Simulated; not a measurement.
Ionisation ladder of samarium, from Sm I to Sm XXII. Each ion is in the ground configuration listed by NIST, and IE = E(next ion) - E(this ion). Method: non-relativistic Kohn-Sham, TPSS, spin-polarised, spherical densities, point nucleus; open shells are filled with parallel spins first (spin-orbit coupling, left out, can overturn this in heavy ions); meta-GGA in the generalised Kohn-Sham scheme; relativity is left out, which matters for an element this heavy; computed with a radial shooting solver on a logarithmic mesh with Libxc functionals.

species	configuration	E (hartree)	IE, Delta-SCF (eV)	-e(HOMO) (eV)	HOMO	<r> HOMO (bohr)	IE, NIST (eV)	kind	error (eV)
Sm I	[Xe] 4f6 6s2	-10037.8598	5.192	3.274	6s down	4.70	5.644	exp.	-0.452
Sm II	[Xe] 4f6 6s1	-10037.6690	10.420	8.163	6s up	4.11	11.08	semi-emp.	-0.658
Sm III	[Xe] 4f6	-10037.2860	28.559	19.911	4f up	0.922	23.6	semi-emp.	+5.009
Sm IV	[Xe] 4f5	-10036.2365	47.491	37.637	4f up	0.858	41.6	semi-emp.	+5.851
Sm V	[Xe] 4f4	-10034.4913	68.573	57.701	4f up	0.811	62.7	semi-emp.	+5.873
Sm VI	[Xe] 4f3	-10031.9712	84.874	79.626	5p down	1.50	87	theory	-2.126
Sm VII	[Kr] 4d10 4f4 5s2 5p4	-10028.8522	96.809	90.126	5p down	1.49	103	theory	-6.191
Sm VIII	[Kr] 4d10 4f4 5s2 5p3	-10025.2945	116.86	107.76	4f up	0.783	118	theory	-1.1
Sm IX	[Kr] 4d10 4f4 5s2 5p2	-10020.9998	131.81	124.31	5p up	1.42	141	theory	-9.2
Sm X	[Kr] 4d10 4f4 5s2 5p1	-10016.1558	146.82	139.32	5p up	1.39	158	theory	-11.2
Sm XI	[Kr] 4d10 4f4 5s2	-10010.7604	176.10	162.52	4f up	0.748	179	theory	-2.9
Sm XII	[Kr] 4d10 4f3 5s2	-10004.2890	204.22	189.92	4f up	0.721	208	theory	-3.8
Sm XIII	[Kr] 4d10 4f2 5s2	-9996.7840	233.74	214.46	5s down	1.23	237	theory	-3.3
Sm XIV	[Kr] 4d10 4f1 5s2	-9988.1943	245.12	236.65	5s down	1.21	257	theory	-11.9
Sm XV	[Kr] 4d10 4f1 5s1	-9979.1863	265.35	256.67	5s up	1.19	276	theory	-10.6
Sm XVI	[Kr] 4d10 4f1	-9969.4349	310.60	294.31	4f up	0.662	306.5	semi-emp.	+4.1
Sm XVII	[Kr] 4d10	-9958.0205	478.58	461.45	4d	0.621	474	theory	+4.6
Sm XVIII	[Kr] 4d9	-9940.4329	513.21	495.81	4d down	0.614	506	theory	+7.2
Sm XIX	[Kr] 4d8	-9921.5728	548.35	530.70	4d down	0.606	543	theory	+5.4
Sm XX	[Kr] 4d7	-9901.4213	583.96	566.08	4d down	0.599	581	theory	+3.0
Sm XXI	[Kr] 4d6	-9879.9611	619.98	601.91	4d down	0.593	617	theory	+3.0
Sm XXII	[Kr] 4d5	-9857.1773	667.08	648.23	4d up	0.584	658	theory	+9.1

Reference values: NIST Atomic Spectra Database (exp. = measured, semi-emp. = semi-empirical, theory = theoretical value adopted there). Errors are taken from the NIST values before rounding. The ionisation energy per charge of the ion left behind rises most, in proportion, at Sm III ([Xe] 4f6), from 5.210 to 9.520 eV. Against the entries that are not theoretical the mean signed error is +5.3 % and the largest +21.3 %. Relativity is left out here, which matters for elements this heavy. Open shells are spherical and high-spin; term and fine-structure splittings are not resolved.

Timing: 23 timed runs behind this took 0.12 to 2.9 s of wall time each (median 0.15 s), on one thread (processor not recorded).
